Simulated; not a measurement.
## Reading a saddle point

A first-order saddle point of ZnH2ClF, singlet, PBE0-D4/def2-TZVP, with one imaginary mode of 1012i cm⁻¹:

```xyz
5
angstrom
Zn -0.3964 -0.0312 -0.3848
H 0.5440 -1.0012 0.7481
Cl -1.8847 -0.0120 -1.8585
H 0.8762 -0.0803 0.8820
F 0.8611 1.1246 0.6132
```

Basis: def2-TZVPP and def2-QZVPP; cores frozen in the correlated methods. The 3s and 3p shells of Cu and Zn are frozen; filled d shells are correlated. Extrapolation: Hartree–Fock as exp(−7.88 √X), correlation as X^−2.97.

Q: Which contacts change along the imaginary mode, and what lies on either side? (Judge from chemistry; the calculation decides.)

A: By the calculation: The step is ZnHCl ([Cl][ZnH]) + HF → ZnClF + H₂, with the molecules in contact on both sides. Shortening one way: Zn1–F5, H2–H4; lengthening the same way: Zn1–H2, H4–F5.
| pair | one side (Å) | saddle (Å) | other side (Å) |
| --- | --- | --- | --- |
| Zn1–F5 | 2.49 | 1.98 | 1.75 |
| H2–H4 | 2.76 | 0.99 | 0.75 |
| Zn1–H2 | 1.53 | 1.76 | 2.55 |
| H4–F5 | 0.92 | 1.23 | 2.67 |

Q: Which side is lower, and how far does the saddle lie above each? (Judge from chemistry; the value comes from the calculation.)

A: The calculation gives: The side with Zn1–F5, H2–H4 short is lower by 7.82 kcal/mol; the saddle lies 24.92 kcal/mol above it and 17.09 kcal/mol above the other (CCSD(T) at an estimated basis limit (MP2 extrapolated from triple and quadruple zeta, plus CCSD(T) − MP2 in triple zeta); electronic energies).

The T1 diagnostic stays at or below 0.016.

Labels in which every atom is bracketed show which atoms are joined, not bond orders.

For scale, one of the runs: CCSD(T)/def2-TZVPP, 165 basis functions (an equivalent command: `dft run in.yaml --threads 4`). The run took 19 s on 4 CPU threads (shared host), with 1.3 GiB of host memory at its peak.
